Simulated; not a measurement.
The gradient vanishes at this geometry of [SiBr2]+.

```xyz
3

Si     0.0044    -0.0070     0.6797
Br     1.0333    -1.5837    -0.3629
Br    -1.0377     1.5908    -0.3168
```
Charge +1, spin multiplicity 2.

### Question
Is this stationary point a minimum or a saddle point for PBE/def2-TZVP, unrestricted? Give the evidence from the Hessian.

### Answer
Minimum. Harmonic wavenumbers (cm⁻¹): 113, 374, 544. No other multiplicity that converged ends lower. At this point <S²> = 0.75.
